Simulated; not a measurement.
The flerovium ion Fl37+, 77 electrons, occupied as [Kr] 4d10 4f14 5s2 5p(1/2: 2, 3/2: 3) 5d10 (not the ground configuration). Method: Dirac Kohn-Sham, BLYP, spin-unpolarised, spherical densities, finite nucleus; Fermi nuclear charge, rms radius 6.1 fm (estimated from 0.836 A^(1/3) + 0.57 fm); computed with a radial shooting solver on a logarithmic mesh with Libxc functionals.

Normalised radial functions P(r) = r R(r) (large component), r in bohr:

| r | 5p3/2 | 5d3/2 |
|---|---|---|
| 0.0005739 | 0.0031 | 0.0001 |
| 0.0008493 | 0.0063 | 0.0003 |
| 0.001257 | 0.0125 | 0.0006 |
| 0.001845 | 0.0244 | 0.0012 |
| 0.002731 | 0.0471 | 0.0028 |
| 0.004042 | 0.0888 | 0.0065 |
| 0.005981 | 0.1610 | 0.0154 |
| 0.008852 | 0.2745 | 0.0364 |
| 0.0131 | 0.4254 | 0.0843 |
| 0.01939 | 0.5613 | 0.1856 |
| 0.02869 | 0.5418 | 0.3707 |
| 0.04246 | 0.1786 | 0.6241 |
| 0.06284 | -0.4823 | 0.7683 |
| 0.093 | -0.7599 | 0.4227 |
| 0.1376 | 0.1184 | -0.5181 |
| 0.2037 | 1.0870 | -1.0276 |
| 0.3015 | 0.0002 | 0.1242 |
| 0.4461 | -1.6714 | 1.5993 |
| 0.6603 | -1.1847 | 1.2337 |
| 0.9771 | -0.2053 | 0.2622 |
| 1.446 | -0.0065 | 0.0114 |

5p3/2: eigenvalue -1544.5 eV, 3 radial nodes at r = 0.0476, 0.133, 0.301 bohr, <r> = 0.496 bohr, 90 % of the charge inside 0.695 bohr. 5d3/2: eigenvalue -1373.0 eV, 2 radial nodes at r = 0.113, 0.293 bohr, <r> = 0.507 bohr, 90 % of the charge inside 0.719 bohr.

The run behind this took 0.19 s of wall time on one thread (processor not recorded).
